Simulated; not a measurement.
As III, configuration [Ar] 3d10 4s2 4p1. Calculated with a radial shooting solver on a logarithmic mesh with Libxc functionals: Dirac Kohn-Sham, PBE, spin-unpolarised, spherical densities, point nucleus; open shells fill j = l - 1/2 first.

Spin-orbit splittings of the eigenvalues, e(l+1/2) - e(l-1/2), with zeta = 2 splitting/(2l+1) and mean radii in bohr:

shell,occ.,splitting (eV),zeta (eV),<r> j=l-1/2,<r> j=l+1/2
2p,6,36.57,24.38,0.1746,0.1783
3p,6,5.025,3.350,0.6098,0.6204
3d,10,0.7312,0.2925,0.6726,0.6772
4p,1,0.4005,0.2670,2.127,2.157
4d,0,0.02775,0.01110,3.419,3.429

Run time: the calculation behind this needed 0.16 s of wall time on one thread (processor not recorded).
